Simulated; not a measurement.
Results of a calculation; reference values are marked as such.
Effect of the nuclear size on neutral bohrium, [Rn] 5f14 6d5 7s2. Code: a radial shooting solver on a logarithmic mesh with Libxc functionals. Model: Dirac Kohn-Sham, exchange-only LDA, spin-unpolarised, spherical densities, finite nucleus; open shells are shared between the two j in proportion to 2j + 1; Fermi nuclear charge, rms radius 5.97 fm. The rms radius is varied about that value; shifts are against it.

| rms radius (fm) | total energy shift (eV) | density at nucleus (e/bohr^3) | 1s1/2 shift (meV) | 2s1/2 shift (meV) | 6s1/2 shift (meV) | 6p1/2 shift (meV) | 7s1/2 shift (meV) | 6d5/2 shift (meV) | 7p1/2 (empty) shift (meV) |
|---|---|---|---|---|---|---|---|---|---|
| 5.149 | -416 | 2.523e+07 | -152000 | -30500 | -129 | -10.4 | -11.2 | 5.05 | 0.974 |
| 5.5014 | -240 | 2.39e+07 | -87600 | -17500 | -74.4 | -6.02 | -6.47 | 2.91 | 0.560 |
| 5.9733 | 0 | 2.234e+07 | 0.000 | 0.000 | 0.000 | 0.000 | 0.000 | 0.000 | 0.000 |
| 6.4691 | 256 | 2.092e+07 | 93400 | 18700 | 79.2 | 6.47 | 6.89 | -3.11 | -0.596 |
| 7.3591 | 724 | 1.881e+07 | 264000 | 52800 | 224 | 18.4 | 19.5 | -8.79 | -1.68 |

Slopes of the eigenvalues against <r^2> in GHz/fm^2, as finite differences over the two radii next to the reference (eigenvalue slopes, not the field-shift constants of lines): 1s1/2 3780000, 2s1/2 756000, 6s1/2 3210, 6p1/2 261, 7s1/2 279, 6d5/2 -126, 7p1/2 (empty) -24.1.

Timing: 5 timed runs behind this took 0.18 to 0.2 s of wall time each (median 0.19 s), on one thread (processor not recorded).
